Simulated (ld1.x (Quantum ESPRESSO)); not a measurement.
**Scattering properties, TM potential for cobalt**

- Element: Co (Z = 27)
- Generator: ld1.x (Quantum ESPRESSO) 7.5
- Type: norm-conserving Troullier–Martins (Kleinman–Bylander form)
- Functional: PW91
- Relativity: scalar-relativistic
- Frozen core: [Ar]
- Valence charge: 9
- Reference configuration: 3d7 4s1 4p1
- Partial waves: 4s (bound): rc 1.85 bohr; 4p (bound): rc 3.40 bohr; 4f channel at 0.45 Ry: rc 3.40 bohr; 3d (bound): rc 1.65 bohr
- Local potential: the d channel
- Core correction: Bessel-smoothed model core, default radius (core density twice the valence density)

The phase is arctan(r·u′/u) with u = r·R(r), unwrapped; energies in Ry, scanned from -3 to 5 Ry. A pole is an energy at which the radial function vanishes at the test radius. The pseudo phase is shifted by a multiple of π to meet the all-electron one at the reference energy, and phase errors are pseudo minus all-electron; the curves can meet again beyond the range given. Levels narrower than the energy grid can be missing from the lists of poles.

For each channel, where are the poles, and over which energies does the pseudopotential scatter like the atom?

```
channel  radius (bohr)  reference energy (Ry)  poles, all-electron  poles, pseudo  unbroken range about the reference energy with phases within 0.05 rad  phase error 1 Ry above the reference energy (rad)
      s           3.71                  -0.49          -0.14, 3.27    -0.14, 2.89                                                              below 1.0                                             -0.007
      p           3.71                  -0.16           0.50, 3.99     0.50, 3.73                                                              below 1.6                                             -0.004
      d           3.71                  -0.74          -0.72, 1.66    -0.72, 1.76                                                              below 0.4                                             +0.024
      f           3.71                   0.45                 2.42           2.44                                                              below 3.5                                             +0.003
```

Note: ghost states, extra bound levels that the all-electron valence spectrum of the same l lacks: s at -167.8 eV, p at -49.2 eV. A true bound ghost makes a file unfit for plane-wave use.

Phases in the s channel:

| E (Ry) | all-electron | pseudo |
| --- | --- | --- |
| -3.00 | 1.400 | 1.400 |
| -2.76 | 1.391 | 1.391 |
| -2.52 | 1.380 | 1.380 |
| -2.28 | 1.367 | 1.367 |
| -2.04 | 1.350 | 1.350 |
| -1.80 | 1.328 | 1.328 |
| -1.56 | 1.298 | 1.297 |
| -1.32 | 1.250 | 1.250 |
| -1.08 | 1.162 | 1.162 |
| -0.84 | 0.929 | 0.928 |
| -0.60 | -0.294 | -0.295 |
| -0.36 | -1.361 | -1.361 |
| -0.12 | -1.580 | -1.581 |
| 0.12 | -1.683 | -1.685 |
| 0.36 | -1.765 | -1.769 |
| 0.60 | -1.856 | -1.866 |
| 0.84 | -1.996 | -2.023 |
| 1.08 | -2.291 | -2.385 |
| 1.32 | -3.073 | -3.351 |
| 1.56 | -3.977 | -4.136 |
| 1.80 | -4.330 | -4.409 |
| 2.04 | -4.480 | -4.533 |
| 2.28 | -4.562 | -4.605 |
| 2.52 | -4.615 | -4.655 |
| 2.76 | -4.654 | -4.694 |
| 3.00 | -4.684 | -4.728 |
| 3.24 | -4.709 | -4.763 |
| 3.48 | -4.733 | -4.802 |
| 3.72 | -4.755 | -4.855 |
| 3.96 | -4.778 | -4.946 |
| 4.20 | -4.803 | -5.180 |
| 4.44 | -4.833 | -6.389 |
| 4.68 | -4.872 | -7.446 |
| 4.92 | -4.927 | -7.655 |

The run behind this took 2.7 s of wall time on one thread (processor not recorded).
